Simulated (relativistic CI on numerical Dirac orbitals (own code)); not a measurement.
# Bk⁶⁺: sensitivity of the levels to the model

Base calculation: Dirac-Coulomb-Breit CI, KLI orbitals optimised for each configuration, model QED (radiative potential, 1s self-energy scaled to tabulated hydrogen-like ionisation energies), unscaled Slater integrals.

CI space (outside the closed core [Xe] 4f14 5d10 6p6): 5f5 6s2, 5f4 6s2 6d, 5f4 6s2 7s, 5f4 6s2 7p, 5f7, 5f4 6s2 8s, 5f3 6s2 7s2. Levels of other configurations are missing.

Variants: (1) configuration mixing switched off. Shifts of the energy above 5f5 6s2 6H°_5/2, in cm⁻¹, for the lowest level and the first level of each name with at least 55 % of one term (blank where a level changes its place among those of its configuration and J or its character, or is not in the variant):

| Level | Base | Δ(1) |
| --- | --- | --- |
| 5f5 6s2 6H°_5/2 | 0.0 | 0.0 |
| 5f5 6s2 6H°_7/2 | 5671.8 | -29.5 |
| 5f5 6s2 6H°_9/2 | 10712.6 | -43.9 |
| 5f5 6s2 6F°_3/2 | 12055.3 | +3.2 |
| 5f5 6s2 6F°_1/2 | 12715.0 | -19.8 |
| 5f5 6s2 6H°_11/2 | 14936.0 | -45.2 |
| 5f5 6s2 6F°_7/2 | 16868.7 | +1.7 |
| 5f5 6s2 6H°_13/2 | 18397.2 | -38.1 |
| 5f5 6s2 6F°_9/2 | 21693.9 | -3.1 |
| 5f5 6s2 6F°_11/2 | 26104.2 | -10.8 |
| 5f5 6s2 4F°_3/2 | 26850.3 | +71.2 |
| 5f5 6s2 4I°_9/2 | 28763.4 | +47.2 |
| 5f5 6s2 4M°_17/2 | 32354.2 | -35.8 |
| 5f5 6s2 2P°_1/2 | 33951.4 | +88.9 |

At this charge configurations can still be misplaced by up to about 7 % of their energy. Terms inside the open d or f shell come out 10 to 20 % too wide with unscaled integrals. Levels and lines within the n = 5 or 6 shells can be off by up to 10 % or somewhat more, and those that change n by about 2 %, since core polarisation is missing.

Ionisation energy from the two ground configurations alone: base 90.26 eV. The NIST ASD value (theoretical) is 90 eV.

LS names give the leading component of a level, which can be under half, so a name can repeat, a term be missing and a line seem to break the LS rules.

Cost: two timed runs behind this took 2 s of wall time each, on one thread (processor not recorded).
